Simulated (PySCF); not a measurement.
A survey of 29Si NMR shifts

Level of theory: σ from GIAO-PBE0/pcSseg-1, GFN2-xTB structure, in PySCF 2.14 (rapidly exchanging positions averaged, relativity neglected, one computed conformer, isolated molecule).

Shieldings were converted by a linear fit to measured shifts: 29Si: δ = 279.94 − 0.822σ (rms 8.9 ppm, 72 shifts, 25.8 ppm with the 6 outliers that the fit left out vs TMS, solution or neat liquid). Occasional misses reach two or three times the rms, and more in compound classes unlike the fitted ones.

Give the 29Si shifts of `CO[Si@@H](CCl)CCCl`, `O=C[C@@H]1C[SiH2][Si@H]1[SiH3]`, `C=C/C=N/[SiH2]N`, `C#CCN[SiH2]N`, `C[Si@@H]1NC[Si@H](O)N1`, `N[SiH2]C(=O)NC[SiH3]`, `F[SiH2]C(Cl)(Cl)CCl`, `FC/C=C\[SiH2][C@H]([SiH3])C(F)F`.

Answers


```csv
compound,environment,δ (ppm)
CO[Si@@H](CCl)CCCl,"silicon bonded to 2 C, O, H",-13.8
[O:1]=[CH:2][C@@H:3]1[CH2:4][SiH2:5][Si@H:6]1[SiH3:7],"Si6: silicon bonded to C, 2 Si, H, in a 4-membered ring",-45.0
[O:1]=[CH:2][C@@H:3]1[CH2:4][SiH2:5][Si@H:6]1[SiH3:7],"Si5: silicon bonded to C, Si, 2 H, in a 4-membered ring",-49.1
[O:1]=[CH:2][C@@H:3]1[CH2:4][SiH2:5][Si@H:6]1[SiH3:7],"Si7: silicon bonded to Si, 3 H",-99.7
C=C/C=N/[SiH2]N,"silicon bonded to 2 N, 2 H",-35.2
C#CCN[SiH2]N,"silicon bonded to 2 N, 2 H",-32.8
[CH3:1][Si@@H:2]1[NH:3][CH2:4][Si@H:5]([OH:6])[NH:7]1,"Si2: silicon bonded to C, 2 N, H, in a 5-membered ring",-16.3
[CH3:1][Si@@H:2]1[NH:3][CH2:4][Si@H:5]([OH:6])[NH:7]1,"Si5: silicon bonded to C, N, O, H, in a 5-membered ring",-22.1
[NH2:1][SiH2:2][C:3](=[O:4])[NH:5][CH2:6][SiH3:7],"Si2: silicon bonded to C, N, 2 H",-55.3
[NH2:1][SiH2:2][C:3](=[O:4])[NH:5][CH2:6][SiH3:7],"Si7: silicon bonded to C, 3 H",-87.9
F[SiH2]C(Cl)(Cl)CCl,"silicon bonded to C, F, 2 H",-12.7
[F:1][CH2:2]/[CH:3]=[CH:4]\[SiH2:5][C@H:6]([SiH3:7])[CH:8]([F:9])[F:10],"Si5: silicon bonded to 2 C, 2 H",-47.9
[F:1][CH2:2]/[CH:3]=[CH:4]\[SiH2:5][C@H:6]([SiH3:7])[CH:8]([F:9])[F:10],"Si7: silicon bonded to C, 3 H",-73.8
```

Run times: 8 timed runs behind this (PBE0/pcSseg-1 NMR shielding; inputs of 11 to 21 atoms) needed 30 s to 1.8 min of wall time each (median 42 s), on one thread of various Arm Neoverse and Intel Xeon processors. The hosts were shared with other jobs, which can slow a run.
